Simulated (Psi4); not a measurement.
CH3BeClO (SMILES C[O][Be][Cl]), singlet, geometry from GFN2-xTB (such geometries of metal compounds can be far from the true shape).

Psi4 was given this input:
```
memory 2 GB

molecule {
0 1
  Be    0.09461496    0.08281964    0.12313652
  Cl    1.10104175    0.39642801    1.56272782
  O    -0.67498241   -0.21753375   -0.96385064
  C    -1.45205587   -0.56095663   -2.05222714
  H    -1.50705298    0.27670575   -2.75327821
  H    -1.01449723   -1.42470843   -2.56092135
  H    -2.46242474   -0.81654225   -1.72055147
}

set basis pcseg-1

energy('pbe')
print_variables()
```

Predict the number of basis functions from PBE/pcseg-1 in Psi4 1.11.

70

What nuclear repulsion energy does PBE/pcseg-1 give?

113.5442 Eh

Predict the dipole moment from PBE/pcseg-1.

2.93 D

Give the total energy at the level PBE/pcseg-1.

-589.7958 Eh

Roughly what does it cost on one core?

about 11 core-seconds (a rough figure).
